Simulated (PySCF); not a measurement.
PySCF was given this input:
```python
from pyscf import gto, scf, dft

mol = gto.M(
    atom='''
P     0.000000    0.000000   -0.000000
H    -0.740726   -0.843270   -0.794024
H     0.317597   -0.638564    1.175424
H    -0.732172    1.130501    0.275942
H     1.155301    0.351333   -0.657342
''',
    basis='def2-tzvp',
    charge=1,
    spin=0,
    verbose=4,
)

mf = dft.RKS(mol)
mf.xc = 'm062x'
mf.kernel()
```

**Question.** Predict the Mulliken (on the basis functions themselves) charges in atom order from M062X/def2-TZVP (PySCF).

**Answer.** P1 0.22, H2 0.19, H3 0.19, H4 0.19, H5 0.19

**Question.** What HOMO energy does M062X/def2-TZVP give?

**Answer.** -20.68 eV

**Question.** Estimate the HOMO-LUMO gap that M062X/def2-TZVP returns for this input.

**Answer.** 15.64 eV

**Question.** What is the computed number of basis functions (M062X/def2-TZVP)?

**Answer.** 61

**Question.** What is the computed total energy (M062X/def2-TZVP)?

**Answer.** -343.4260 Eh
